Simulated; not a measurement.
Q: Hs+, 107 electrons, occupied as [Rn] 5f14 6d7 (not the ground configuration). Method: Dirac Kohn-Sham, PBEsol, spin-unpolarised, spherical densities, finite nucleus; open shells are shared between the two j in proportion to 2j + 1; Fermi nuclear charge, rms radius 5.97 fm (estimated from 0.836 A^(1/3) + 0.57 fm); computed with a radial shooting solver on a logarithmic mesh with Libxc functionals.

Spin-orbit splittings of the eigenvalues, e(l+1/2) - e(l-1/2), with zeta = 2 splitting/(2l+1) and mean radii in bohr:

| shell | occ. | splitting (eV) | zeta (eV) | <r> j=l-1/2 | <r> j=l+1/2 |
|---|---|---|---|---|---|
| 2p | 6 | 8827 | 5885 | 0.03387 | 0.04655 |
| 3p | 6 | 2116 | 1411 | 0.1056 | 0.1282 |
| 3d | 10 | 378.2 | 151.3 | 0.1095 | 0.1158 |
| 4p | 6 | 593.8 | 395.9 | 0.2405 | 0.2823 |
| 4d | 10 | 99.58 | 39.83 | 0.2742 | 0.2856 |
| 4f | 14 | 28.83 | 8.238 | 0.2655 | 0.2709 |
| 5p | 6 | ? | ? | 0.4979 | 0.5824 |
| 5d | 10 | 23.80 | 9.519 | 0.6224 | 0.6491 |
| 5f | 14 | 4.489 | 1.283 | 0.7942 | 0.8152 |
| 6p | 6 | 30.31 | 20.21 | 1.115 | 1.369 |
| 6d | 7 | 1.958 | 0.7833 | 1.948 | 2.107 |

Estimate the 5p splitting.

A: 164.9 eV (zeta = 109.9 eV).

Timing: the calculation behind this took 0.27 s of wall time on one thread (processor not recorded).
